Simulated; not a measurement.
A nudged elastic band was laid between two geometries of C3H9Al + H2 (15 atoms, charge 0, multiplicity 1).

Method: RKS PBE0-D4/def2-SVP.

* movable images: 9
* climbing image: yes
* spring: 5.0 eV/Å²
* optimiser: quadratic models (default)
* start path: through a guess of the saddle point
* force threshold: 0.03 eV/Å
* iteration limit: 60
* end points: relaxed

Image 0:

```xyz
15
Properties=species:S:1:pos:R:3
Al 0.054 -0.102 0.154
C 0.511 1.604 1.023
C -1.707 -0.921 0.460
C 1.475 -1.116 -0.750
H -0.482 1.301 -1.603
H -0.862 0.679 -1.836
H -0.349 2.285 1.134
H 0.877 1.401 2.047
H 1.318 2.155 0.512
H -2.505 -0.182 0.641
H -1.668 -1.565 1.358
H -2.029 -1.573 -0.369
H 1.985 -0.520 -1.527
H 1.122 -2.048 -1.220
H 2.259 -1.398 -0.024
```

Image 10:

```xyz
15
Properties=species:S:1:pos:R:3
Al -0.410 -0.438 -0.819
C 0.445 1.888 0.681
C -1.726 -1.049 0.503
C 1.437 -1.097 -0.819
H 0.070 1.895 -0.357
H -0.926 0.421 -2.066
H 0.040 2.777 1.183
H 0.113 1.000 1.240
H 1.542 1.921 0.668
H -2.473 -0.274 0.742
H -1.271 -1.389 1.448
H -2.291 -1.907 0.095
H 2.136 -0.394 -1.302
H 1.499 -2.041 -1.390
H 1.815 -1.315 0.194
```

(1) What changes between the two ends?

(2) Give the energies along the band, and the barrier.

(3) What is the geometry of the highest image?

(4) What are the harmonic wavenumbers there?

The band took 17 iterations and of the order of 11 core-minutes.

## Answers

(1) Bonds broken: Al1–C2, H5–H6. Bonds formed: Al1–H6, C2–H5. C3H9Al + H2 becomes C2H7Al + CH4.

(2) It converged. The highest image is number 4 of 0 to 10, 0.95 eV above the first end and 1.30 eV above the last; the last end lies 0.35 eV below the first. A vibrational analysis at the climbing image gives one clearly imaginary mode, 1244i cm⁻¹: a first-order saddle point. The orbitals stay closed-shell, which can raise the energy where a bond breaks towards radicals; this wasn't checked here.

| image | path coordinate (Å) | energy (eV) | Al1–C2 (Å) | H5–H6 (Å) | Al1–H6 (Å) |
| --- | --- | --- | --- | --- | --- |
| 0 | 0.00 | 0.00 | 1.97 | 0.77 | 2.33 |
| 1 | 0.57 | 0.00 | 1.97 | 0.77 | 2.33 |
| 2 | 1.14 | 0.03 | 1.97 | 0.77 | 2.26 |
| 3 | 1.71 | 0.31 | 1.99 | 0.79 | 2.03 |
| 4 | 2.28 | 0.95 | 2.15 | 1.06 | 1.76 |
| 5 | 2.66 | 0.38 | 2.31 | 1.43 | 1.66 |
| 6 | 3.04 | -0.12 | 2.54 | 1.77 | 1.61 |
| 7 | 3.42 | -0.29 | 2.72 | 2.07 | 1.60 |
| 8 | 3.80 | -0.35 | 2.86 | 2.33 | 1.60 |
| 9 | 4.18 | -0.35 | 2.90 | 2.44 | 1.60 |
| 10 | 4.56 | -0.35 | 2.90 | 2.47 | 1.60 |

(3) 
```xyz
15
Properties=species:S:1:pos:R:3
Al -0.132 -0.220 -0.288
C 0.364 1.648 0.645
C -1.751 -0.953 0.524
C 1.516 -1.135 -0.806
H -0.217 1.395 -0.704
H -0.593 0.906 -1.562
H -0.395 2.399 0.912
H 0.600 1.108 1.582
H 1.287 2.159 0.331
H -2.531 -0.185 0.648
H -1.540 -1.371 1.523
H -2.183 -1.768 -0.080
H 2.227 -0.452 -1.296
H 1.323 -1.968 -1.502
H 2.025 -1.564 0.074
```

(4) 1244i, 65, 100, 106, 150, 154, 192, 392, 445, 571, 592, 625, 693, 707, 730, 734, 746, 1051, 1210, 1212, 1217, 1244, 1419, 1422, 1425, 1427, 1435, 1458, 1705, 2010, 3034, 3044, 3045, 3131, 3140, 3141, 3151, 3153, 3177 cm⁻¹.

Run time: 5.8 min on 2 threads of Arm Neoverse V2, with other jobs on the host, peak memory 0.27 GiB.
